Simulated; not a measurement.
Reactions of C2H10BNSi (`CBN(C)[SiH3]`).

Calculated with an electronic-structure code (gas phase, PBE0-D4/def2-TZVP geometries, no zero-point term in ΔE). CCSD(T)/CBS adds triple-zeta CCSD(T) − MP2 to the extrapolated MP2 energy (def2 sets, frozen cores). This one scheme is used for every species, atoms too. For atomizations the MP2-based limit and the directly extrapolated one differ by several kJ/mol either way, and by 10 to 25 for some Ge, Se and Sn compounds, so smaller differences from it don't rank the levels. DFT in def2-TZVPP. No spin–orbit coupling; open shells (•) take unrestricted orbitals. Spin–orbit coupling would lower the free atoms: a little for B, C, Si. Each species was taken in one conformer, which may not be the lowest.

```csv
reaction,ωB97M-V (kJ/mol)
`CBN(C)[SiH3]` + `[CH2]1[NH][AlH]1` → `[SiH3][N]1[CH2][AlH]1` + `CBNC`,-39
`CBN(C)[SiH3]` → `CBN[SiH2]C`,-87
`CBN(C)[SiH3]` → `BN(C)[SiH2]C`,-7
`CBN(C)[SiH3]` + H–F → `CBF` + `CN[SiH3]`,-18
`CBN(C)[SiH3]` → `BN([SiH3])CC`,35
`CBN(C)[SiH3]` → B• + 2 C• + 10 H• + N• + Si•,5515
`CBN(C)[SiH3]` + `C[O][Al]([OH])[F]` → `C[O][Al]([F])[O][SiH3]` + `CBNC`,-75
`CBN(C)[SiH3]` + H₂ → `BN(C)[SiH3]` + CH₄,-28
`CBN(C)[SiH3]` → `CCBN[SiH3]`,-27
`CBN(C)[SiH3]` + `[OH][Al]([OH])[SH]` → `[OH][Al]([SH])[O][SiH3]` + `CBNC`,-79
```

Problem. Give the CCSD(T)/CBS values in the same order. (An estimate is asked.)

Solution. Computed: -38, -84, -7, -7, 33, 5485, -74, -28, -28, -78 kJ/mol.

Largest T1 diagnostic: 0.015, for `[CH2]1[NH][AlH]1`.

Wall-clock times of runs on species here (2 to 15 atoms): PBE0-D4/def2-TZVPP single point (18 runs), 0.05 to 7 s each on 2 to 4 threads, plus one NVIDIA H100 GPU for one of the runs; PBE0-D4/def2-TZVP vibrational analysis (15 runs), 0.15 s to 7.2 min each on 2 to 4 threads. They ran on various AMD EPYC, Arm Neoverse and Intel Xeon processors (where recorded). Some hosts and some GPUs were shared with other jobs. The program was a development build.
